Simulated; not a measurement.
Results of a calculation; reference values are marked as such.
Bk3+, 94 electrons, occupied as [Rn] 5f8 (the NIST ground configuration).

Code: a radial shooting solver on a logarithmic mesh with Libxc functionals. Model: scalar-relativistic Kohn-Sham, r2SCAN, spin-unpolarised, spherical densities, finite nucleus; meta-GGA in the generalised Kohn-Sham scheme; Fermi nuclear charge, rms radius 5.82 fm (estimated from 0.836 A^(1/3) + 0.57 fm).

Energy parts (eV):
| part | energy |
|---|---|
| total | -872133.77 |
| kinetic | 1048941.90 |
| electron-nucleus | -2226426.73 |
| Hartree | 319477.97 |
| exchange-correlation | -14126.92 |

Orbitals (lengths in bohr, moments of r in powers of bohr; r(max) is where P^2 peaks):
orbital  occ.  eigenvalue (eV)   <1/r>    r(max)
1s          2        -132231.2   135.3  0.007358
2s          2        -25301.13   31.95   0.04442
2p          6        -20617.64   25.86   0.03857
3s          2        -6533.551   11.73    0.1261
3p          6        -5245.494   10.03    0.1302
3d         10        -4213.397   9.234    0.1069
4s          2        -1745.609   5.128    0.2802
4p          6        -1324.469   4.454    0.3018
4d         10        -929.5350   4.018    0.3045
4f         14        -523.2566   3.676    0.2624
5s          2        -419.3866   2.342    0.5755
5p          6        -286.4147   2.008    0.6410
5d         10        -153.0580   1.686    0.7164
6s          2         -83.4801   1.004     1.211
6p          6         -51.3181  0.7964     1.451
5f          8         -31.6232   1.146    0.8878

The highest occupied level is 5f at -31.623 eV. The electron density at the nucleus is 1.054e+07 e/bohr^3 (large components only). Summed over all electrons, <r^2> = 49.64 bohr^2, which gives a Langevin (diamagnetic) susceptibility term of -39.3 x 10^-6 cm^3/mol. For comparison, the ionisation energy in NIST's Atomic Spectra Database is 36.0 eV (semi-empirical). In exact Kohn-Sham theory the highest level is minus the ionisation energy, but local and semilocal functionals leave it too shallow, through self-interaction and a potential that decays too fast; potentials with the right tail come closer.

Beside tabulated values, note that spin-unpolarised runs miss the spin-polarisation part of the exchange energy of open shells, and scalar-relativistic runs lack spin-orbit coupling.

The calculation behind this took 0.18 s on one thread (processor not recorded).
